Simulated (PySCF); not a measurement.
# From computed data to an observable: chemical shift, span and skew from a shielding tensor

B(F)(Cl)2(NH3) (BCl₂FH₃N), SMILES ClB(F)Cl.N (of its parts, which are bonded in the computed structure), neutral, multiplicity 1. Atoms are numbered in the order given.

```xyz
8

B      0.2177     0.2330     0.0000
F      1.4152     0.8817     0.0000
Cl    -0.1160    -0.7093     1.5518
Cl    -0.1160    -0.7093    -1.5518
N     -0.9149     1.4258     0.0000
H     -1.8530     1.0174     0.0000
H     -0.8124     2.0090     0.8365
H     -0.8124     2.0090    -0.8365
```
Charge 0, spin multiplicity 1.

Geometry: B3LYP-D3(BJ)/def2-SVP. The structure was generated by enumeration; whether it is a known compound was not checked.

GIAO shieldings from KT2/pcSseg-1 (PySCF), non-relativistic, no solvent. The symmetric part of the tensor of N5 has the principal values 165.8, 176.5, 214.8 ppm. The same nucleus in NH3 has σ = 266.2 ppm at this level (PySCF, at its B3LYP-D3(BJ)/def2-TZVP geometry). Without spin–orbit terms, shifts of atoms bonded to Cl or Br come out too high.

Work out the isotropic shielding, the ¹⁵N shift against NH3, the span and the skew.


σ(iso) = (σ11 + σ22 + σ33)/3 = 185.7 ppm. δ = σ(ref) − σ(iso) = 266.2 − (185.7) = 80.5 ppm.
Span Ω = σ33 − σ11 = 49.0 ppm. Skew κ = 3(σ(iso) − σ22)/Ω = 0.56. Tumbling in solution averages the tensor to δ; in a static solid the shielding alone would spread this spin-1/2 line over Ω.
